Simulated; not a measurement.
Results of a calculation; reference values are marked as such.
The astatine ion At2+, configuration [Hg] 6p3 (the NIST ground configuration).

Level of theory: Dirac Kohn-Sham, BLYP, spin-unpolarised, spherical densities, point nucleus; open shells fill j = l - 1/2 first (a radial shooting solver on a logarithmic mesh with Libxc functionals).

Energy parts (eV):
| part | energy |
|---|---|
| total | -623898.43 |
| kinetic | 736987.23 |
| electron-nucleus | -1586359.99 |
| Hartree | 236802.73 |
| exchange-correlation | -11328.39 |

Orbitals (lengths in bohr, moments of r in powers of bohr; <r^-3> diverges for s and p1/2; r(max) is where P^2 peaks):
| orbital | occ. | eigenvalue (eV) | <r^-3> | r(max) | <r^4> | <r> |
|---|---|---|---|---|---|---|
| 1s1/2 | 2 | -95785.13 | - | 0.009288 | 2.948e-07 | 0.01528 |
| 2s1/2 | 2 | -17362.79 | - | 0.05453 | 0.00004160 | 0.06355 |
| 2p1/2 | 2 | -16695.16 | - | 0.03964 | 0.00002433 | 0.05195 |
| 2p3/2 | 4 | -14093.69 | 26580 | 0.04771 | 0.00004101 | 0.06125 |
| 3s1/2 | 2 | -4248.979 | - | 0.1535 | 0.001493 | 0.1652 |
| 3p1/2 | 2 | -3947.285 | - | 0.1428 | 0.001286 | 0.1559 |
| 3p3/2 | 4 | -3360.830 | 6370 | 0.1590 | 0.001886 | 0.1728 |
| 3d3/2 | 4 | -2870.970 | 1123 | 0.1231 | 0.001222 | 0.1498 |
| 3d5/2 | 6 | -2747.692 | 901.6 | 0.1274 | 0.001368 | 0.1548 |
| 4s1/2 | 2 | -1014.162 | - | 0.3438 | 0.03193 | 0.3630 |
| 4p1/2 | 2 | -881.9297 | - | 0.3408 | 0.03331 | 0.3632 |
| 4p3/2 | 4 | -735.4388 | 1601 | 0.3733 | 0.04777 | 0.3983 |
| 4d3/2 | 4 | -521.5068 | 259.0 | 0.3632 | 0.05339 | 0.4000 |
| 4d5/2 | 6 | -494.2047 | 202.8 | 0.3728 | 0.05928 | 0.4111 |
| 4f5/2 | 6 | -215.3962 | 46.53 | 0.3253 | 0.07889 | 0.4149 |
| 4f7/2 | 8 | -208.9011 | 43.94 | 0.3297 | 0.08334 | 0.4208 |
| 5s1/2 | 2 | -203.9024 | - | 0.7367 | 0.6915 | 0.7889 |
| 5p1/2 | 2 | -156.6687 | - | 0.7672 | 0.8957 | 0.8344 |
| 5p3/2 | 4 | -126.7609 | 323.2 | 0.8418 | 1.331 | 0.9203 |
| 5d3/2 | 4 | -59.7310 | 38.18 | 0.9498 | 3.084 | 1.100 |
| 5d5/2 | 6 | -55.7969 | 29.27 | 0.9778 | 3.531 | 1.136 |
| 6s1/2 | 2 | -36.4332 | - | 1.696 | 23.70 | 1.895 |
| 6p1/2 | 2 | -25.2469 | - | 1.921 | 44.82 | 2.198 |
| 6p3/2 | 1 | -21.5446 | 39.15 | 2.147 | 69.21 | 2.455 |

The highest occupied level is 6p3/2 at -21.545 eV. For comparison, the ionisation energy in NIST's Atomic Spectra Database is 26.58 eV (semi-empirical). In exact Kohn-Sham theory the highest level is minus the ionisation energy, but local and semilocal functionals leave it too shallow, through self-interaction and a potential that decays too fast; potentials with the right tail come closer.

Beside tabulated values, note that spin-unpolarised runs miss the spin-polarisation part of the exchange energy of open shells.

Timing: the run behind this took 0.26 s of wall time on one thread (processor not recorded).
